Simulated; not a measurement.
Dispersion coefficients C6 (hartree bohr^6) between ground-configuration atoms and ions, from the Casimir-Polder integral (3/pi) of alpha_A(iw) alpha_B(iw). All-electron calculation, scalar-relativistic Kohn-Sham, LB94 model potential, spin-polarised, spherical densities, finite nucleus; open shells are filled with parallel spins first (spin-orbit coupling, left out, can overturn this in heavy ions); Fermi nuclear charge, rms radius of each element as measured or else 0.836 A^(1/3) + 0.57 fm. Program: a radial shooting solver on a logarithmic mesh with Libxc functionals. Response by self-consistent Sternheimer equations with the Hartree and adiabatic LDA kernel, the relativistic mass of each level held fixed and spin-orbit coupling left out. For heavy and open-shell atoms this level of theory can miss by tens of per cent.

| C6 | Pr | Nb | Es2+ | Ta2+ | Tl+ |
|---|---|---|---|---|---|
| Pr | 2429 |  |  |  |  |
| Nb | 1308 | 732.1 |  |  |  |
| Es2+ | 288.0 | 181.7 | 71.15 |  |  |
| Ta2+ | 336.8 | 205.9 | 70.72 | 73.02 |  |
| Tl+ | 459.1 | 281.2 | 95.42 | 99.08 | 134.7 |

Static polarisabilities (bohr^3): Pr ([Xe] 4f3 6s2) 157.3, Nb ([Kr] 4d4 5s1) 71.11, Es2+ ([Rn] 5f11) 9.796, Ta2+ ([Xe] 4f14 5d3) 12.83, Tl+ ([Hg]) 17.16. The combination rule 2 Ca Cb / ((alpha_b/alpha_a) Ca + (alpha_a/alpha_b) Cb) gives 99.15 for Ta2+-Tl+, against 99.08 from the integral.

Timing: 5 timed runs behind this needed 2.3 to 7.8 s of wall time each (median 3.7 s), on one thread (processor not recorded).
